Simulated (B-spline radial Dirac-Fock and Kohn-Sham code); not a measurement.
## Np 6d5/2: cross section and angular parameters

System: atomic neptunium in the configuration [Rn] 5f4 6d1 7s2; threshold 3.69 eV (orbital energy of the model). The computed values come from an atomic code on a B-spline grid: Dirac-Hartree-Slater photoionisation with a Latter tail; cross sections with all multipoles, angular parameters from the dipole term and its interference with E2.

For linearly polarised light dσ/dΩ = σ/(4π) [1 + β P₂(cos θ) + (δ + γ cos²θ) sin θ cos φ], with θ from the polarisation vector and φ the angle between the beam and the projection of the electron momentum on the plane normal to the polarisation.

```
hν (eV)   σ (kb)       β       γ       δ
   65.2     72.1   1.728   0.009  -0.002
   74.8     45.4   1.851  -0.011  -0.001
   94.4     20.0   1.990   0.044   0.001
    100     16.2   1.999   0.086  -0.001
    113     10.3   1.956   0.213  -0.008
    139     4.78   1.577   0.472  -0.039
    150     3.69   1.308   0.534  -0.051
    158     3.13   1.085   0.549  -0.058
    210     1.68  -0.193   0.236  -0.038
    239        ?       ?       ?       ?
    256     1.44  -0.476  -0.020   0.016
    300     1.36  -0.348  -0.062   0.046
    371     1.29  -0.007   0.029   0.060
    400     1.26   0.119   0.074   0.059
    439     1.21   0.269   0.129   0.055
    472     1.16   0.379   0.167   0.051
    600    0.987   0.692   0.246   0.033
    659    0.909   0.794   0.254   0.026
    668    0.898   0.807   0.254   0.025
    699    0.860   0.852   0.253   0.022
    700    0.859   0.853   0.253   0.022
    722    0.833   0.882   0.251   0.020
   1380    0.357   1.287   0.045   0.000
   1810    0.226   1.368  -0.028   0.002
   2000    0.188   1.388  -0.040   0.005
 2984.4   0.0847   1.425   0.020   0.019
   3360   0.0655   1.424   0.075   0.024
   3870   0.0475   1.417   0.161   0.032
   5980   0.0162   1.355   0.558   0.064
  15000  0.00112   1.082   1.793   0.210
```

**Question.** Give the values at 239 eV.

**Answer.** σ = 1.49 kb, β = -0.450, γ = 0.044, δ = -0.002.
